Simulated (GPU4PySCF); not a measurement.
C₄H₁₆Al₂N₂O₄, neutral, multiplicity 1.

```xyz
28

Al     1.3080     0.0804    -0.4701
Al    -1.3102    -0.0746     0.4711
N      0.0289     1.3185     0.3013
H     -0.2408     2.0680    -0.3281
H      0.3176     1.7444     1.1748
O      2.5757    -0.3393     0.5874
C      3.8551     0.1666     0.8507
H      4.3107     0.6327    -0.0317
H      3.8288     0.9183     1.6490
H      4.5153    -0.6421     1.1791
O      1.5710     0.5908    -2.0739
C      2.4257     0.1960    -3.1111
H      2.6284     1.0457    -3.7702
H      3.3886    -0.1769    -2.7406
H      1.9735    -0.5961    -3.7205
N     -0.0328    -1.3121    -0.3046
H     -0.3224    -1.7345    -1.1795
H      0.2374    -2.0639     0.3218
O     -1.5647    -0.5847     2.0763
C     -2.4223    -0.1979     3.1140
H     -1.9793     0.6017     3.7202
H     -3.3907     0.1613     2.7441
H     -2.6128    -1.0483     3.7760
O     -2.5835     0.3431    -0.5808
C     -3.8509    -0.1855    -0.8579
H     -4.5193     0.6105    -1.2004
H     -3.8023    -0.9417    -1.6510
H     -4.3107    -0.6531     0.0216
```

The structure is a stationary point at B3LYP-D3(BJ)/def2-TZVP. The isomer is the one that the SMILES or the coordinates give; other isomers of the formula were not compared. One conformer was computed; it need not be the lowest.

Calculation: PBE/pcSseg-1 (GPU4PySCF). Non-relativistic, no solvent.

Give the absolute GIAO shielding of each atom: isotropic value and principal components (ppm). (Estimate from the structure and the level; the computed values follow.)


| atom | σ(iso) | σ11 | σ22 | σ33 | span |
|---|---|---|---|---|---|
| Al1 | 480.4 | 442.5 | 472.7 | 525.9 | 83.4 |
| Al2 | 480.3 | 442.4 | 472.7 | 525.9 | 83.5 |
| N3 | 236.6 | 230.1 | 231.3 | 248.4 | 18.4 |
| H4 | 31.1 | 25.6 | 26.9 | 40.8 | 15.2 |
| H5 | 31.4 | 25.6 | 27.1 | 41.4 | 15.7 |
| O6 | 317.8 | 267.6 | 332.9 | 352.9 | 85.3 |
| C7 | 125.9 | 95.9 | 99.6 | 182.2 | 86.3 |
| H8 | 27.3 | 22.3 | 25.3 | 34.3 | 12.0 |
| H9 | 27.5 | 22.8 | 25.0 | 34.7 | 12.0 |
| H10 | 27.5 | 23.0 | 24.7 | 34.7 | 11.7 |
| O11 | 317.9 | 267.6 | 333.4 | 352.7 | 85.1 |
| C12 | 125.9 | 96.0 | 99.5 | 182.2 | 86.2 |
| H13 | 27.5 | 23.0 | 24.7 | 34.7 | 11.7 |
| H14 | 27.3 | 22.3 | 25.3 | 34.3 | 12.0 |
| H15 | 27.5 | 22.8 | 25.0 | 34.7 | 12.0 |
| N16 | 236.7 | 230.1 | 231.4 | 248.5 | 18.3 |
| H17 | 31.4 | 25.6 | 27.1 | 41.4 | 15.7 |
| H18 | 31.1 | 25.6 | 26.9 | 40.8 | 15.2 |
| O19 | 317.8 | 267.5 | 333.0 | 352.8 | 85.3 |
| C20 | 125.9 | 96.0 | 99.5 | 182.2 | 86.2 |
| H21 | 27.5 | 22.8 | 25.0 | 34.7 | 12.0 |
| H22 | 27.3 | 22.3 | 25.3 | 34.3 | 12.0 |
| H23 | 27.5 | 23.0 | 24.7 | 34.7 | 11.7 |
| O24 | 317.8 | 267.2 | 333.6 | 352.6 | 85.4 |
| C25 | 125.9 | 95.9 | 99.5 | 182.2 | 86.2 |
| H26 | 27.5 | 23.0 | 24.7 | 34.7 | 11.7 |
| H27 | 27.5 | 22.8 | 25.0 | 34.7 | 12.0 |
| H28 | 27.3 | 22.3 | 25.3 | 34.3 | 12.0 |
